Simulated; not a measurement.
Reactions of BClFH₂N (`NB(F)Cl`).

Calculated with an electronic-structure code (gas phase, PBE0-D4/def2-TZVP geometries, no zero-point term in ΔE). CBS: MP2 limit from def2 TZ/QZ plus the TZ coupled-cluster correction, frozen cores. This one scheme is used for every species, atoms too. Open shells (•) are unrestricted, without spin–orbit coupling. Spin–orbit coupling would lower the free atoms: a little for F. Elements past krypton have def2 core potentials. For Sn outer-core shells are correlated without core-valence functions, so the limit isn't a true one: a few kJ/mol of doubt a bond, and 10 to 20 or more in all where bonds break to atoms. One conformer a species, not always the lowest.

Question: Order these by ΔE at CCSD(T)/CBS, lowest first. (An estimate is asked.)
A. `NB(F)Cl` + NH₃ → `NB(N)F` + HCl
B. `NB(F)Cl` + `OCC(O)(F)F` → `NB(O)Cl` + `OCC(F)(F)F`
C. `NB(F)Cl` → `N[B]Cl`• + F•
D. `NB(F)Cl` + `O[SiH3]` → `NB(Cl)O[SiH3]` + H–F
E. `NB(F)Cl` + `B[CH2][SnH2][CH3]` → `[CH3][SnH2][B](N)F` + `BCCl`
F. `NB(F)Cl` + H₂ → `NBF` + HCl

Answer: A (-4.0 kJ/mol), D (+12.3 kJ/mol), B (+22.8 kJ/mol), F (+59.7 kJ/mol), E (+183.3 kJ/mol), C (+708.2 kJ/mol).

Largest T1 diagnostic: 0.014, for `N[B]Cl`•.

Wall times of runs on species here (2 to 13 atoms): PBE0-D4/def2-TZVP relaxation (16 runs), 0.15 s to 2.1 min each; PBE0-D4/def2-TZVP vibrational analysis (13 runs), 0.15 s to 2.1 min each. They ran on 2 to 4 threads of various AMD EPYC and Arm Neoverse processors (where recorded). Some hosts were shared with other jobs. The program was a development build.
